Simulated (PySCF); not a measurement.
Al2Br6, singlet, at a GFN2-xTB geometry (such geometries of metal compounds can be far from the true shape). Base run: DF-B3LYP/STO-3G run with PySCF.

Here is a job for PySCF.
```python
from pyscf import gto, scf, dft

mol = gto.Mole()
mol.atom = '''
    Al    1.76634901   -0.01574211   -0.03442948
    Al   -1.73190687   -0.00335535   -0.00237179
    Br    0.02320804    1.74316267   -0.03587560
    Br    2.71911860    0.00299262    1.99039417
    Br    2.66412373   -0.04103957   -2.08418245
    Br    0.01112647   -1.76187084    0.01362717
    Br   -2.64733679    0.03533373    2.03921336
    Br   -2.66715611   -0.03558761   -2.03533780
'''
mol.basis = 'sto-3g'
mol.verbose = 4
mol.build()

mf = dft.RKS(mol)
mf.xc = 'b3lyp'
mf = mf.density_fit(auxbasis='def2-universal-jkfit')
mf.kernel()
```

Each row names what was changed in the base input (with any setting that the change needs).

| change | ΔE vs base (mEh) | grid points | electrons on the grid | outcome |
|---|---|---|---|---|
| base | 0.000 | 160904 | 235.99996 | converged |
| grids.prune = off | 0.000 | 303800 | 235.99996 | converged |
| grids.level = 7 | -0.041 | 691856 | 236.00000 | converged |
| grids.atom_grid = (75, 302) | 0.005 | 105744 | 236.00008 | converged |
| grids.level = 4 | -0.047 | 238496 | 236.00002 | converged |
| grids.prune = dft.gen_grid.sg1_prune | - | - | - | input refused |
| grids.level = 1 | -0.551 | 56696 | 235.99993 | converged |
| small_rho_cutoff = 0 | 0.000 | 160904 | 235.99996 | converged |
| grids.level = 2 | 0.008 | 102224 | 236.00008 | converged |
| grids.atom_grid = (30, 110) | -10.911 | 19536 | 235.99907 | converged |
| grids.atom_grid = (50, 194) | -1.758 | 49376 | 235.99994 | converged |

- grids.prune = dft.gen_grid.sg1_prune: ended with `IndexError: index 35 is out of bounds for axis 0 with size 19`
